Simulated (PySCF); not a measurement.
C₄H₅O₂ (SMILES CC(=O)C=[C]O), doublet, geometry from GFN2-xTB; M06L/3-21G run with PySCF.

This input is right and runs as meant.

Input for PySCF:
```python
from pyscf import gto, scf, dft

mol = gto.M(
    atom='''
C     1.361823    0.525514    0.459164
C     0.700633   -0.106665   -0.732722
O     1.273936   -0.361823   -1.763721
C    -0.744812   -0.414944   -0.578867
C    -1.500541   -0.198280    0.472609
O    -1.293958    0.321303    1.672692
H     0.863642    1.461517    0.700982
H     2.411146    0.708745    0.243223
H     1.269380   -0.131526    1.320856
H    -1.181662   -0.867759   -1.456639
H    -2.104950    0.319430    2.198714
''',
    basis='3-21g',
    charge=0,
    spin=1,
    verbose=4,
)

mf = dft.UKS(mol)
mf.xc = 'm06l'
mf.kernel()
mf.analyze()
```

It converges to -304.07659 Eh.

Edit:
```diff
     atom='''
-C     1.361823    0.525514    0.459164
-C     0.700633   -0.106665   -0.732722
-O     1.273936   -0.361823   -1.763721
-C    -0.744812   -0.414944   -0.578867
-C    -1.500541   -0.198280    0.472609
-O    -1.293958    0.321303    1.672692
-H     0.863642    1.461517    0.700982
-H     2.411146    0.708745    0.243223
-H     1.269380   -0.131526    1.320856
-H    -1.181662   -0.867759   -1.456639
-H    -2.104950    0.319430    2.198714
+C     1.36182315    0.52551447    0.45916404
+C     0.70063296   -0.10666471   -0.73272174
+O     1.27393566   -0.36182335   -1.76372116
+C    -0.74481166   -0.41494366   -0.57886742
+C    -1.50054092   -0.19828021    0.47260859
+O    -1.29395766    0.32130308    1.67269156
+H     0.86364187    1.46151697    0.70098248
+H     1.26937993   -0.13152612    1.32085618
+H    -1.18166247   -0.86775905   -1.45663885
+H    -2.10495020    0.31943035    2.19871356
 ''',
```

Question: What does the program do after this edit?

Answer: The line of atom 8 (H) was lost. The program stops before any SCF cycle: `RuntimeError: Electron number 44 and spin 1 are not consistent`.

Edit:
```diff
 ''',
-    basis='3-21g',
+    basis='3-1g',
     charge=0,
```

Question: What happens when this is run?

Answer: The basis name is misspelt as 3-1g. The program stops before any SCF cycle: `pyscf.lib.exceptions.BasisNotFoundError: 3-1g`.

Edit:
```diff
 mf = dft.UKS(mol)
-mf.xc = 'm06l'
+mf.xc_code = 'm06l'
 mf.kernel()
```

Question: Predict the outcome of the edited job.

Answer: The functional was set on a name that is no attribute, so the default LDA ran. The run ends without an error, but with the wrong result: -301.59725 Eh against -304.07659 Eh for the correct input (2.48 Eh). Signs: functional in use LDA,VWN in place of m06l; <S^2> 0.75 in place of 0.76.

Edit:
```diff
     atom='''
-C     1.361823    0.525514    0.459164
-C     0.700633   -0.106665   -0.732722
-O     1.273936   -0.361823   -1.763721
-C    -0.744812   -0.414944   -0.578867
-C    -1.500541   -0.198280    0.472609
-O    -1.293958    0.321303    1.672692
-H     0.863642    1.461517    0.700982
-H     2.411146    0.708745    0.243223
-H     1.269380   -0.131526    1.320856
-H    -1.181662   -0.867759   -1.456639
-H    -2.104950    0.319430    2.198714
+C     2.57347278    0.99307842    0.86769428
+C     1.32400441   -0.20156709   -1.38464341
+O     2.40738950   -0.68374704   -3.33294995
+C    -1.40749005   -0.78412987   -1.09390089
+C    -2.83561138   -0.37469529    0.89310080
+O    -2.44522559    0.60717482    3.16092894
+H     1.63204660    2.76186680    1.32466491
+H     4.55640504    1.33933345    0.45962420
+H     2.39878042   -0.24854835    2.49605643
+H    -2.23301844   -1.63982695   -2.75264849
+H    -3.97777938    0.60363588    4.15496645
 ''',
```

Question: What does the program do after this edit?

Answer: Coordinates in bohr were typed where the program reads ångström. The run doesn't converge: `SCF not converged.`.

Edit:
```diff
     spin=1,
+    max_memory=4,
 )
```

Question: What does the program do after this edit?

Answer: max_memory was typed in GB, but PySCF reads MB. The program accepts it and gives the same energy as the correct input, -304.07659 Eh, so here the slip does no harm.
